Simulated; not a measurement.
Species: H$_{2}$AlClGe, SMILES `[AlH2][Ge][Cl]` (charge 0, multiplicity 3).

Problem. Give a relaxed geometry from B3LYP-D3(BJ)/def2-TZVP.

Solution. One answer among several that fit: the end point of this relaxation (other conformers can exist; outside a Z-matrix the atoms follow the SMILES, hydrogens last).
Z-matrix (Å, degrees):
```
Al
H 1 1.5740
H 1 1.5743 2 128.66
Ge 1 2.4891 2 118.35 3 -179.99
Cl 4 2.1970 1 111.10 2 -0.01
```
